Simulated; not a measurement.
Reactions of `[F][InH][SiH3]`.

Computed with an electronic-structure code on PBE0-D4/def2-TZVP structures; ΔE is electronic, products minus reactants. CCSD(T)/CBS adds triple-zeta CCSD(T) − MP2 to the extrapolated MP2 energy (def2 sets, frozen cores). This one scheme is used for every species, atoms too. Open shells (•) are unrestricted, without spin–orbit coupling. Spin–orbit coupling would lower the free atoms: a little for F, Si; strongly for In. def2 core potentials past Kr. Bonds to I, In, Mg are less sure, by a few kJ/mol each and by 10 to 20 or more in all where they break to atoms, as the def2 sets lack core-valence functions. One conformer a species, not always the lowest.

Order these by ΔE at CCSD(T)/CBS, lowest first. (Estimate.)
A. `[F][InH][SiH3]` + H₂ → `[F][InH2]` + SiH₄
B. `[F][InH][SiH3]` + `C[S][Mg][OH]` → `C[S][Mg][O][SiH3]` + `[F][InH2]`
C. `[F][InH][SiH3]` + H₂S → `[F][InH][SH]` + SiH₄
D. `[F][InH][SiH3]` → F• + 4 H• + In• + Si•
E. `[F][InH][SiH3]` + `OB(O)CI` → `[F][InH][CH2]I` + `OB(O)[SiH3]`
F. `[F][InH][SiH3]` + `C[NH][AlH][OH]` → `C[NH][AlH][O][SiH3]` + `[F][InH2]`
G. `[F][InH][SiH3]` + `CCS` → `CCS[SiH3]` + `[F][InH2]`
H. `[F][InH][SiH3]` + H₂ → `[SiH3][InH2]` + H–F

B (-87.4 kJ/mol), F (-77.0 kJ/mol), C (-60.8 kJ/mol), G (-19.1 kJ/mol), A (+15.9 kJ/mol), H (+65.4 kJ/mol), E (+74.2 kJ/mol), D (+1851.9 kJ/mol).

Largest T1 diagnostic: 0.016, for `[F][InH2]`.

Wall-clock times of runs on species here: PBE0-D4/def2-TZVP vibrational analysis (16 runs), 0.15 s to 6.6 min each. They ran on 2 to 4 threads of various AMD EPYC, Arm Neoverse and Intel Xeon processors (where recorded), plus one NVIDIA H100 GPU for one of the runs. Some shared hosts and GPUs; development build.
